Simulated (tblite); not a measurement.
Question: Give a GFN2-xTB geometry of `C#C[C@@H](CC)C[S]` [radical]. (Doublet state.)

Answer: 
```xyz
16
C6H9S angstrom
C      1.8145    1.5597   -0.9157
C      1.1986    0.7708   -0.2592
C      0.4526   -0.2112    0.5052
C     -1.0144   -0.2490    0.0557
C     -1.7364    1.0544    0.3685
C      1.1235   -1.5808    0.3223
S      0.4250   -2.8371    1.3994
H      2.3498    2.2648   -1.4784
H      0.4964    0.0621    1.5666
H     -1.5095   -1.0782    0.5675
H     -1.0530   -0.4429   -1.0192
H     -1.2372    1.8900   -0.1175
H     -2.7636    1.0105    0.0149
H     -1.7503    1.2381    1.4409
H      2.1888   -1.5161    0.5534
H      1.0076   -1.9262   -0.7071
```

Any rigid rotation of these coordinates is as good. Atoms count from 1 in this order. Of the pairs four or more bonds apart, S7···H10 is among the closest relative to their van der Waals radii: 2.74 Å, 91 % of the sum of Bondi's values. The 5 C–C bonds span 1.197 Å (C1≡C2, drawn triple) to 1.536 Å (C3–C6, drawn single), a spread of 0.339 Å.

Bonds between heavy atoms (Å): C1≡C2 1.197, C2–C3 1.451, C3–C4 1.535, C4–C5 1.522, C3–C6 1.536, C6–S7 1.796.

Structure optimised with GFN2-xTB, isolated species. This method treats the open shell by occupation alone, without spin polarisation.

Point group: C1 (no symmetry element, even within 0.4 Å). Its GFN2-xTB frequencies are all real (lowest 78 cm⁻¹). Torsions: C2–C3–C4–C5 -66°, C2–C3–C6–S7 172°. 3 starts were optimised and ended at 0.00, 0.00 and 0.94 kcal/mol (GFN2-xTB); the lowest of these is shown.

One conformer stands for the species.

The numbers are calculated, not measured.

Wall times with 16 atoms in the input: GFN2-xTB geometry optimisation, 0.26 s; GFN2-xTB harmonic vibrations run, 0.42 s. They ran on one thread of Arm Neoverse V2. Each time covers all that its run computed. The hosts were shared with other jobs.
